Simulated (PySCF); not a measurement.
Compound: C₅H₄F₃NO (charge +1 and doublet state).
SMILES with atom numbers: `[NH2:1][C:2](=[O:3])[CH+:4][CH:5][C:6]([F:7])=[C:8]([F:9])[F:10]` (hydrogens: H11, H12 on N1; H13 on C4; H14 on C5)

Geometry (GFN2-xTB, Å), atoms numbered from 1 in this order:
```xyz
14
C5H4F3NO angstrom
N      2.9830    0.5785    0.0860
C      1.9469   -0.1966   -0.2233
O      2.0228   -1.2920   -0.7438
C      0.5997    0.3645    0.1286
C     -0.5259   -0.3378   -0.1401
C     -1.8307    0.1500    0.1668
F     -1.9495    1.3367    0.7391
C     -2.9960   -0.5393   -0.0945
F     -4.1746   -0.1016    0.1888
F     -3.0029   -1.7082   -0.6507
H      3.9167    0.2429   -0.1192
H      2.8896    1.4801    0.5282
H      0.5752    1.3342    0.6095
H     -0.4550   -1.3118   -0.6119
```

The hyperfine couplings belong to this conformer and change with its torsions.

Theory: UKS B3LYP, pcH-1 on C F H N O, non-relativistic, mean-field spin-orbit, GIAO (PySCF). One conformer (not necessarily the lowest) at the GFN2-xTB geometry, without solvent, vibrations or thermal averaging. GFN2-xTB frequencies show an imaginary mode (224i cm⁻¹), so this geometry is no minimum at that level. Couplings are sensitive to structure, and on GFN2-xTB geometries they can be far from those on DFT ones, by a factor of two or more for some ions and for spin on atoms past the first row. Stability of the SCF solution: not tested.

Problem. Where do the isotropic ENDOR lines of F9, F10, F7, H13, H12 and H11 fall at 345.2 mT, to first order?

Solution. For S = 1/2 in fast tumbling each set of equivalent nuclei gives two lines, ν± = |νn ± a/2| to first order, with νn = g_N μN B/h and μN/h = 7.62259 MHz/T.

```csv
nuclei,isotope,g_N,νn (MHz),a_iso (MHz),lower line (MHz),upper line (MHz)
F9,19F,5.2577,13.83,67.71,20.02,47.69
F10,19F,5.2577,13.83,65.18,18.76,46.43
F7,19F,5.2577,13.83,32.19,2.26,29.93
H13,1H,5.5857,14.70,-24.16,2.62,26.78
H12,1H,5.5857,14.70,1.93,13.73,15.66
H11,1H,5.5857,14.70,1.06,14.17,15.23
```

Problem. Which pairs are centred on the nuclear Larmor frequency, and which on half the coupling?

Solution. Centred on νn, since |a| < 2νn: H13, H12 and H11. Centred on |a|/2 and split by 2νn: F9, F10 and F7.

Couplings of abundant isotopes left out: N1 (-1.9 MHz).

H11 and H12 aren't averaged: N1 is flat or nearly so (angle sum 360°), and its turn about the short N1–C2 bond (1.33 Å) is taken as slow.

The Mulliken spin populations are largest on C4 (+0.40), C8 (+0.28), O3 (+0.17) and C6 (+0.14).

The SMILES draws the unpaired electron on C5; the largest computed Mulliken spin population is on C4 (0.40 against -0.02).

The PySCF run behind this (14 atoms in its input) needed 1.8 min on one thread of Arm Neoverse V1, with a peak memory of 1.1 GiB. The host was shared, so the time is rough.
